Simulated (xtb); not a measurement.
Intended: C2H2Cl (SMILES C=[C]Cl), doublet, geometry from GFN2-xTB, GFN2-xTB with ALPB(water) run with xtb 6.7.1.

xtb was given this input:
```
$ xtb mol.xyz --gfn 2 --chrg 0 --uhf 1 --alpb water --json

# file mol.xyz
5

C     0.19295122    1.27595869    0.00916925
C     2.54605599    1.97489791    0.02243394
Cl   -1.38868714   -1.41963273   -0.01450720
H     4.14353185    0.67664940    0.01968293
H     3.03010647    3.95196731    0.03732024
```

It wrote (shortened):

```
   ID    Z sym.   atoms
    1    6 C      1, 2
    2   17 Cl     3
    3    1 H      4, 5

           -------------------------------------------------
          |                Calculation Setup                |
           -------------------------------------------------

molecular fragmentation (1/2 indicates fragments):
12222
# atoms in fragment 1/2:     1     4
 fragment masses (1/2) :       12.01       49.48
CMA distance (Bohr)    :   3.347
constraining FC (au)   :  0.0500

           -------------------------------------------------
          |                 G F N 2 - x T B                 |
           -------------------------------------------------

      * Solvation model:               ALPB
        Solvent                        water
        Parameter file                 internal GFN2-xTB/ALPB
        Dielectric constant                8.0200E+01
        Reference state                gsolv [1 M gas/solution]
        Free energy shift                  1.0808E-03 Eh       6.7819E-01 kcal/mol
        Temperature                        2.9815E+02 K
        Density                            1.0000E+00 kg/L
        Solvent mass                       1.8000E+01 g/mol
        Interaction kernel             P16
        Born radius scaling (c1)           1.4744E+00
        Born radii integrator          GBOBC
        Born offset                        0.0000E+00 a0       0.0000E+00 AA
        H-bond correction              true
        Ion screening                  false
        Surface tension                    1.0000E-05 Eh       1.5569E+01 dyn/cm
        Grid points                               230 per atom

          ...................................................
          :                      SETUP                      :
          :.................................................:
          :  # basis functions                  20          :
          :  # atomic orbitals                  19          :
          :  # shells                            9          :
          :  # electrons                        17          :
          :  max. iterations                   250          :
          :  Hamiltonian                  GFN2-xTB          :
          :  restarted?                      false          :
          :  GBSA solvation                   true          :
          :  PC potential                    false          :
          :  electronic temp.          300.0000000     K    :
[...]
         :: total energy              -9.113397459209 Eh    ::
[...]
        19                          0.0699046               1.9022
      -------------------------------------------------------------
                  HL-Gap            0.0069900 Eh            0.1902 eV
             Fermi-level           -0.4007773 Eh          -10.9057 eV

     #   Z          covCN         q      C6AA      α(0)
     1   6 C        0.008    -0.119    54.524    12.978
     2   6 C        0.008    -0.178    57.375    13.313
     3  17 Cl       0.000    -0.532   109.314    15.912
     4   1 H        0.000     0.411     1.140     1.952
     5   1 H        0.000     0.418     1.109     1.925

 Mol. C6AA /au·bohr⁶  :        754.858806
 Mol. C8AA /au·bohr⁸  :      24032.433445
 Mol. α(0) /au        :         46.079528

Wiberg/Mayer (AO) data.
largest (>0.10) Wiberg bond orders for each atom

 ---------------------------------------------------------------------------
     #   Z sym  total        # sym  WBO       # sym  WBO       # sym  WBO
 ---------------------------------------------------------------------------
     1   6 C    2.033 --     2 C    1.142     3 Cl   0.663     5 H    0.123
                             4 H    0.105
     2   6 C    2.412 --     1 C    1.142     4 H    0.636     5 H    0.623
     3  17 Cl   0.674 --     1 C    0.663
     4   1 H    0.817 --     2 C    0.636     1 C    0.105
     5   1 H    0.822 --     2 C    0.623     1 C    0.123
 ---------------------------------------------------------------------------

Topologies differ in total number of bonds
Writing topology from bond orders to xtbtopo.mol

molecular dipole:
                 x           y           z       tot (Debye)
 q only:        6.105       4.122       0.050
   full:        5.926       3.925       0.048      18.067
molecular quadrupole (traceless):
                xx          xy          yy          xz          yz          zz
 q only:       22.590      22.417       1.445       0.320       0.251     -24.035
  q+dip:       23.673      23.002       2.252       0.334       0.271     -25.925
   full:       22.560      23.053       1.823       0.325       0.258     -24.383

           -------------------------------------------------
          | TOTAL ENERGY               -9.113397459209 Eh   |
          | GRADIENT NORM               0.089514745100 Eh/α |
          | HOMO-LUMO GAP               0.190208648518 eV   |
           -------------------------------------------------

normal termination of xtb
```

Why isn't this the intended calculation, and what should change?

Coordinates in bohr were typed where the program reads ångström. The run ends without an error, but with the wrong result: -9.11340 Eh against -9.72791 Eh for the correct input (385.6 kcal/mol). Signs: gap 0.19 eV in place of 3.39 eV; gradient norm 0.090 Eh/bohr in place of 0.008 Eh/bohr. Mend: convert the coordinates to ångström or declare the unit.
```diff
-C     0.19295122    1.27595869    0.00916925
-C     2.54605599    1.97489791    0.02243394
-Cl   -1.38868714   -1.41963273   -0.01450720
-H     4.14353185    0.67664940    0.01968293
-H     3.03010647    3.95196731    0.03732024
+C      0.10210539     0.67520826     0.00485216
+C      1.34731481     1.04507097     0.01187153
+Cl    -0.73486159    -0.75123729    -0.00767688
+H      2.19266263     0.35806744     0.01041576
+H      1.60346329     2.09129104     0.01974902
```
